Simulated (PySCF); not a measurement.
Cl$_{5}$W, doublet, at a GFN2-xTB geometry (such geometries of metal compounds can be far from the true shape) (core potentials on W).

The PySCF input:
```python
from pyscf import gto, scf, dft

mol = gto.Mole()
mol.atom = '''
    W    -0.000000    0.000000   -0.000000
    Cl    1.845527   -0.408177   -1.167973
    Cl    0.962335   -0.981487    1.863601
    Cl   -0.962335    0.981487   -1.863601
    Cl   -1.635958   -1.502506    0.053472
    Cl   -0.209570    1.910682    1.114501
'''
mol.basis = 'def2-svp'
mol.ecp = {'W': 'def2-svp'}
mol.charge = 0
mol.spin = 1
mol.verbose = 5
mol.build()

mf = dft.UKS(mol)
mf.xc = 'b3lyp'
mf = mf.density_fit(auxbasis='def2-universal-jkfit')
mf.kernel()
mf.analyze()
```

### Question
What dipole moment does DF-B3LYP/def2-SVP in PySCF give?

### Answer
0.37 D. The nuclei form a regular trigonal bipyramid, for which a density of full symmetry would have no dipole. This one arises because the single d electron sits in one orbital of a degenerate pair, which lowers the symmetry of the density.

### Question
What HOMO energy does DF-B3LYP/def2-SVP give?

### Answer
-6.57 eV

### Question
What is the computed <S^2> (DF-B3LYP/def2-SVP)?

### Answer
0.754

### Question
Give the nuclear repulsion energy at the level DF-B3LYP/def2-SVP.

### Answer
716.9872 Eh

These values belong to the state on which the SCF converged, which isn't shown to be the lowest.
